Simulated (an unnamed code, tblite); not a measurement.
Removing and adding an electron: C₁₂H₈I₂ (relaxed from a model of dibenziodolium iodide, whose bonding it doesn't keep). Total charge 0; singlet. Geometry: r2SCAN-D4/def2-SVP. The unnamed code, gas phase; energy differences of separate SCF runs; the oxidised species was run as a doublet alone; the reduced species was run as a doublet alone.

```xyz
22

I     2.205    1.999   -0.887
C     1.707   -1.748    2.594
C     1.782   -2.202    1.275
C     1.107   -1.515    0.266
C     0.350   -0.364    0.547
C     0.286    0.071    1.882
C     0.958   -0.610    2.902
I    -0.837    1.794    2.392
C     0.231    1.359   -1.316
C    -0.461    1.990   -2.355
C    -1.765    1.590   -2.656
C    -2.372    0.566   -1.924
C    -1.672   -0.054   -0.889
C    -0.360    0.332   -0.561
H     2.233   -2.278    3.393
H     2.367   -3.093    1.030
H     1.163   -1.859   -0.772
H     0.896   -0.251    3.932
H     0.018    2.790   -2.925
H    -2.305    2.086   -3.468
H    -3.392    0.251   -2.157
H    -2.140   -0.853   -0.305
```

In the def2 sets I takes a core potential; there is no spin–orbit coupling. The xTB rows come from tblite. HOMO above LUMO, or a gap near zero within one spin, warns that the state may not be the lowest or that an electron is smeared out.

```csv
level,−HOMO (eV),vertical IE (eV),−LUMO (eV),vertical EA (eV),HOMO–LUMO gap (eV),IE − EA (eV)
GFN1-xTB,11.04,13.39,7.26,5.06,3.78,8.33
GFN2-xTB,10.87,13.01,6.93,4.77,3.94,8.24
```

(1) Estimate the rows for PBE-D4/def2-SVP, PBE0-D4/def2-SVP.

## Answers

(1) 
```tsv
level	−HOMO (eV)	vertical IE (eV)	−LUMO (eV)	vertical EA (eV)	HOMO–LUMO gap (eV)	IE − EA (eV)	remarks
PBE-D4/def2-SVP	5.69	7.81	1.68	-0.27	4.01	8.07	HOMO above zero (-1 doublet), gap within one spin near zero (+1 doublet), gap within one spin near zero (-1 doublet)
PBE0-D4/def2-SVP	6.74	8.23	0.79	-0.51	5.95	8.75	HOMO above zero (-1 doublet)
```

Relaxing the reduced species (r2SCAN-D4/def2-SVP) changes its energy by -0.68 eV at PBE-D4/def2-SVP, so the adiabatic electron affinity to this nearest minimum is 0.42 eV. On the way the bond I1–C9 breaks. At PBE0-D4/def2-SVP it is 0.42 eV. The highest occupied level of the relaxed charge -1 doublet lies above zero (up to 0.25 eV). By energy differences its removal costs 0.42 eV (each at its own geometry, to the charge 0 singlet, at PBE-D4/def2-SVP); self-interaction error and the lack of diffuse functions both raise the level.     A HOMO above zero means that the electron is unbound at that level or that self-interaction error raises the level; the energy of removing that electron tells which. Raw xTB energy differences between charge states are shifted by several eV; the methods need an empirical correction for them. Sets without diffuse functions give affinities that are too small. A negative affinity means that the extra electron isn't bound; its size then hangs on the basis.

Wall-clock times with 22 atoms in the input: PBE-D4/def2-SVP single point in the unnamed code (4 runs), 7 to 43 s each on 4 threads; PBE0-D4/def2-SVP single point in the unnamed code (3 runs), 15 to 76 s each on 4 threads. They ran on Arm Neoverse V2. The hosts were shared with other jobs. The unnamed code was a development build.
